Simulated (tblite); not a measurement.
Species: C3H9AsSi.
Numbering: `[AsH2:1][CH2:2][C@@H:3]1[CH2:4][SiH2:5]1` (hydrogens: H6, H7 on As1; H8, H9 on C2; H10 on C3; H11, H12 on C4; H13, H14 on Si5)

Computed with GFN2-xTB (tblite), gas phase: L-BFGS steps from a force-field or distance-geometry start until the largest atomic force falls under 0.01 eV/Å.

Step 0: E = -408.8389 eV
```
atom  x, y, z in Å  |  force x, y, z in eV/Å
As1     2.5447    0.2951    0.5863   -0.199   0.603  -0.482
C2      0.8449   -0.7208    0.4696    0.275  -0.290  -0.213
C3     -0.0244   -0.1957   -0.6473   -0.292  -0.816   0.070
C4     -0.9373    0.9380   -0.2995   -0.652   0.350   0.403
Si5    -1.8474   -0.7184   -0.5070   -0.509   0.502  -0.102
H6      1.8037    1.6790    0.4958    0.459  -0.677  -0.123
H7      2.7798    0.2295   -0.9601   -0.138   0.199   0.691
H8      1.1042   -1.7820    0.2748   -0.060   0.339   0.172
H9      0.3450   -0.6784    1.4672    0.177   0.023  -0.766
H10     0.3695   -0.1757   -1.6792    0.189  -0.068   0.801
H11    -1.1048    1.6546   -1.1158    0.275   0.044   0.921
H12    -0.8826    1.2802    0.7624    0.157   0.239  -1.283
H13    -2.3321   -1.1679    0.8096    0.118  -0.127  -0.521
H14    -2.6638   -0.6379   -1.7336    0.200  -0.321   0.432
```

Problem. Estimate the geometry and energy of step 1. (The exact step hangs on the optimiser's Hessian estimate; all steps are aligned on step 0, rigid shifts and turns removed.)

Solution. E = -408.9429 eV, largest force 0.802 eV/Å
```
atom  x, y, z in Å  |  force x, y, z in eV/Å
As1     2.5418    0.3038    0.5794   -0.102   0.401  -0.298
C2      0.8488   -0.7250    0.4665    0.177  -0.019  -0.234
C3     -0.0286   -0.2074   -0.6463   -0.507  -0.467   0.236
C4     -0.9466    0.9430   -0.2938   -0.359  -0.247  -0.015
Si5    -1.8547   -0.7113   -0.5084   -0.344   0.498   0.010
H6      1.8102    1.6693    0.4940    0.352  -0.519  -0.157
H7      2.7778    0.2324   -0.9502   -0.127   0.211   0.535
H8      1.1034   -1.7771    0.2773    0.042   0.068   0.115
H9      0.3475   -0.6781    1.4562    0.129   0.021  -0.581
H10     0.3722   -0.1766   -1.6678    0.206  -0.073   0.590
H11    -1.1009    1.6552   -1.1027    0.220   0.211   0.661
H12    -0.8803    1.2836    0.7441    0.164   0.383  -0.685
H13    -2.3304   -1.1697    0.8022    0.073  -0.162  -0.428
H14    -2.6609   -0.6425   -1.7275    0.076  -0.308   0.249
```

The energy changes by -0.1041 eV. The first-order estimate −F·Δx gives -0.1255 eV and the mean of the old and new forces, exact on a quadratic surface, -0.1038 eV. The step makes an angle of 0° with the force vector and moves no atom by more than 0.019 Å.

The cost below is that of the whole relaxation. On an Arm Neoverse N1 with one thread (shared host), this took 0.5 s wall.
